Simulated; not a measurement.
Reactions of `[BH2][Sb]([CH3])[CH3]`.

Gas-phase electronic energies from the program, PBE0-D4/def2-TZVP geometries. CCSD(T)/CBS is the MP2 limit (def2-TZVPP, def2-QZVPP) plus CCSD(T) − MP2 in def2-TZVPP, frozen cores. This one scheme is used for every species. DFT in def2-TZVPP. B3LYP here is the variant with VWN-RPA as its local correlation; programs differ in this. Open shells (•) are unrestricted, without spin–orbit coupling. def2 core potentials past Kr. For Br, Sb, Se outer-core shells are correlated without core-valence functions, which leaves a few kJ/mol of doubt a bond. Scalar relativity is left out up to krypton. One conformer a species, not always the lowest. Close contacts that the SMILES don't draw, and that count in the energies: O···B 1.68 Å in `BC(N)=O`.

| reaction | ωB97X-V (kcal/mol) | B3LYP-D4 (kcal/mol) | CCSD(T)/CBS(def2) (kcal/mol) |
| --- | --- | --- | --- |
| `[BH2][Sb]([CH3])[CH3]` + `OC[SiH2]Br` → `BOC[SiH2]Br` + `[CH3][SbH][CH3]` | -35.5 | -36.4 | -33.9 |
| `[BH2][Sb]([CH3])[CH3]` → `[BH2]`• + `[CH3][Sb][CH3]`• | 70.6 | 67.3 | 71.8 |
| `[BH2][Sb]([CH3])[CH3]` + `NC=O` → `BC(N)=O` + `[CH3][SbH][CH3]` | -4.2 | -2.5 | -1.6 |
| `[BH2][Sb]([CH3])[CH3]` → `CB[CH2][SbH2]` | -16.1 | -16.5 | -14.4 |
| `[BH2][Sb]([CH3])[CH3]` + H₂ → `[BH2][SbH][CH3]` + CH₄ | -13.2 | -12.9 | -11.0 |
| `[BH2][Sb]([CH3])[CH3]` + HCl → `CCl` + `[BH2][SbH][CH3]` | 8.8 | 9.3 | 11.4 |
| `[BH2][Sb]([CH3])[CH3]` + `F[SiH2][SeH]` → `B[Se][SiH2]F` + `[CH3][SbH][CH3]` | -19.6 | -19.8 | -19.3 |
| `[BH2][Sb]([CH3])[CH3]` + `C=CS` → `BSC=C` + `[CH3][SbH][CH3]` | -25.6 | -26.0 | -24.6 |
| `[BH2][Sb]([CH3])[CH3]` + `C[SiH2]O` → `BO[SiH2]C` + `[CH3][SbH][CH3]` | -34.2 | -34.9 | -32.3 |
| `[BH2][Sb]([CH3])[CH3]` + SiH₄ → `[CH3][Sb]([CH3])[SiH3]` + BH₃ | -5.4 | -5.8 | -5.2 |

Largest T1 diagnostic: 0.016, for `BC(N)=O`.

Wall times of runs on species here (2 to 13 atoms): PBE0-D4/def2-TZVPP single point (23 runs), 0.05 to 6.5 s each; wB97X-V/def2-TZVPP single point (23 runs), 0.15 to 18 s each; PBE0-D4/def2-TZVP relaxation (23 runs), 0.15 to 46 s each; PBE0-D4/def2-TZVP vibrational analysis (19 runs), 0.15 s to 6.4 min each. They ran on 2 to 4 threads of various AMD EPYC, Arm Neoverse and Intel Xeon processors (where recorded). Some hosts were shared with other jobs. The program was a development build.
